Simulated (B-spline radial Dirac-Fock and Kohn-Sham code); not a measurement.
## Scattering functions of No⁴⁺

System: No⁴⁺ in the configuration [Rn] 5f12.

Input of the calculation (task.json; shells as n, l, electrons):

```json
{"items": [{
  "Z": 102,
  "q": 4,
  "cfg": [[1, 0, 2], [2, 0, 2], [2, 1, 6], [3, 0, 2], [3, 1, 6], [3, 2, 10], [4, 0, 2], [4, 1, 6], [4, 2, 10], [4, 3, 14], [5, 0, 2], [5, 1, 6], [5, 2, 10], [5, 3, 12], [6, 0, 2], [6, 1, 6]],
  "A": 259,
  "rrms": 5.8989,
  "do": ["scatter"],
  "s": [0.0, 0.06, 0.07, 0.09, 0.11, 0.14, 0.17, 0.21, 0.27, 0.34, 0.42, 0.53, 0.66, 0.82, 1.03, 1.29, 1.61, 2.02, 2.53, 3.16, 3.96, 4.95, 6.2],
  "pz": [0, 0.1, 0.14, 0.2, 0.28, 0.39, 0.56, 0.78, 1.1, 1.6, 2.2, 3.1, 4.4, 6.1, 8.6, 12.0, 17.0, 24.0, 34.0, 48.0, 68.0],
  "hv_scatter": [2000, 5000, 10000, 17479.3, 20000, 200000, 500000, 1000000]
}]}
```

Launch: `python xray_run.py task.json out`

The computed values come from a radial B-spline solver: Dirac-Fock densities. f₀ is the Fourier transform of the spherical electron density, S the Waller-Hartree incoherent function, and s = sin θ/λ.

```
s (Å⁻¹)      f₀       S
      0  98.000   0.000
   0.06  96.867   1.181
   0.07  96.467   1.581
   0.09  95.503   2.515
   0.11  94.337   3.586
   0.14  92.260   5.352
   0.17  89.868   7.193
   0.21  86.342   9.614
   0.27  80.724  13.023
   0.34  74.273  16.709
   0.42  67.592  20.668
   0.53  59.920  25.641
   0.66  52.788  30.881
   0.82  46.018  36.651
   1.03  39.299  43.249
   1.29  33.016  50.166
   1.61  26.916  56.647
   2.02  20.889  62.570
   2.53  16.145  68.442
   3.16  13.154  74.440
   3.96  10.682  79.964
   4.95   8.010  84.334
    6.2   5.861  87.935
```

f₀ starts at the number of electrons, 98, and has fallen to half at s ≈ 0.75 Å⁻¹. The sum of ⟨r²⟩ over the electrons is 43.43 bohr².
